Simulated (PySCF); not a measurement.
Electrostatic solvation of a mixed set.

Computed with PySCF at B3LYP/def2-SVPD, non-relativistic, each on one gas-phase PBE0-D3(BJ)/def2-SVP geometry that isn't relaxed in the solvent. The solvent is an IEF-PCM continuum (cavity from Bondi-type radii × 1.2). Specific hydrogen bonds and non-electrostatic terms are outside this model. Spin–orbit coupling is left out although an atom past zinc is present.

Question: Order them by E(solvent) − E(gas) in cyclohexane (ε = 2.017), most negative first (kcal/mol).
A. `[O:1]=[C:2]([OH:3])[CH2:4][CH2:5][Cl:6]` with O1–C2–O3–H 0°, O1–C2–C4–C5 -3°, C2–C4–C5–Cl6 179°
B. `FC1=[C](F)[GeH2][CH]=C1`
C. `[O:1]=[C:2]([O-:3])/[CH:4]=[CH:5]/[C:6]([F:7])=[C:8]([F:9])[F:10]` (charge -1) with O1–C2–C4–C5 178°, C4–C5–C6–F7 -1°

Answer: C (-28.6), A (-3.2), B (-1.0).

```json
{"SMILES": "O=C([O-])/C=C/C(F)=C(F)F", "charge": "-1", "ΔE (kcal/mol)": "-28.6", "polarisation term (kcal/mol)": "-29.3", "HOMO shift (eV)": "-2.36", "dipole gas (D)": "–", "dipole solvent (D)": "–", "atoms": "12", "lowest singlet, gas (eV)": "3.01", "lowest singlet, solvent (eV)": "3.49"}
{"SMILES": "O=C(O)CCCl", "charge": "0", "ΔE (kcal/mol)": "-3.2", "polarisation term (kcal/mol)": "-3.4", "HOMO shift (eV)": "+0.04", "dipole gas (D)": "1.95", "dipole solvent (D)": "2.18", "atoms": "11", "lowest singlet, gas (eV)": "5.88", "lowest singlet, solvent (eV)": "5.92"}
{"SMILES": "FC1=[C](F)[GeH2][CH]=C1", "charge": "0", "ΔE (kcal/mol)": "-1.0", "polarisation term (kcal/mol)": "-1.1", "HOMO shift (eV)": "+0.06", "dipole gas (D)": "2.56", "dipole solvent (D)": "2.85", "atoms": "11", "lowest singlet, gas (eV)": "4.23", "lowest singlet, solvent (eV)": "4.22"}
```

The ion comes first with 28.6 kcal/mol, the neutral species gain 3.2 at most. The polarisation term is half the interaction of the solute with the induced surface charges. No dipole is given for ions, as it depends on the origin. Singlets are vertical TDDFT energies (frozen core, non-equilibrium response), the lowest in each medium.

Time and hardware: 6 timed runs behind this (TDDFT B3LYP/def2-SVPD; inputs of 11 to 12 atoms) needed 24 to 50 s of wall time each (median 34 s), on one thread of Arm Neoverse V1 (where recorded). Some hosts were shared with other jobs.
